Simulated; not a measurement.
CH3BF2, closed shell: at the end structure of a reaction step.

The input file, in.yaml:

```yaml
crystal:
  periodic: [false, false, false]
  atoms:
    - {symbol: B, position_ang: [-0.242371, -0.044792, 1.129513]}
    - {symbol: F, position_ang: [1.792527, -0.562346, -1.247628]}
    - {symbol: C, position_ang: [-0.735158, 0.309352, -0.115359]}
    - {symbol: H, position_ang: [0.973827, -0.281584, -0.867333]}
    - {symbol: F, position_ang: [0.256796, -0.385646, 2.249388]}
    - {symbol: H, position_ang: [-1.364131, -0.368360, -0.681407]}
    - {symbol: H, position_ang: [-0.681592, 1.333376, -0.467275]}
basis:
  gaussian: {orbitals: def2-TZVPP}
hamiltonian: {xc: {name: r2SCAN0}, dispersion: d4}
```

Launched with

```bash
dft run in.yaml --threads 2 --pin off --events-out ev --progress --plain --max-ram 4352MiB
```

Output of the program:

```
Functional definition: r2SCAN0
  name "r2SCAN0"
  cite "Bursch, Neugebauer, Ehlert & Grimme, J. Chem. Phys. 156, 134105 (2022) doi:10.1063/5.0086040"
  cite "Furness, Kaplan, Ning, Perdew & Sun, J. Phys. Chem. Lett. 11, 8208 (2020) doi:10.1021/acs.jpclett.0c02405"
  cite "Furness, Kaplan, Ning, Perdew & Sun, J. Phys. Chem. Lett. 11, 9248 (2020) doi:10.1021/acs.jpclett.0c03077"
  parent r2scan
  parameter a = 0.25
  parameter k0 = 0.174
  parameter k1 = 0.065
  parameter a1 = 4.9479
  exchange = (1 - a)*r2scan_x(k0 = k0, k1 = k1, a1 = a1) + a*exact_x
  correlation = r2scan_c
838 factors; their error is unknown
mean field evaluation 1: about -7187.9479 eV, gradient 5.9e1 eV
mean field evaluation 2: about -7184.8190 eV, gradient 6.7e1 eV
mean field evaluation 4: about -7194.6813 eV, gradient 2.8e0 eV
mean field evaluation 8: about -7194.6980 eV, gradient 3.9e-2 eV
mean field evaluation 16: about -7194.7216 eV, gradient 1.6e-5 eV
mean field -7194.72156470 eV, -264.4011407455 hartree, gradient 1.6e-5 eV, S^2 0.000000; 0 other end points of the search recorded, 0 dependent functions left out
reference -7194.72157276 eV, -264.4011410416 hartree; 16, 16 occupied and 150, 150 virtual orbitals, 838 factors
Total energy: -7194.74469687 eV, -264.4019908370 hartree
```

The lines “mean field evaluation” count trial sets of orbitals through the whole run, from several starts and some on an approximate energy, so they need not fall steadily or lie above the final value.

Hardware: 2 CPU threads of an Arm Neoverse V1, shared host. Wall time about 3 s.
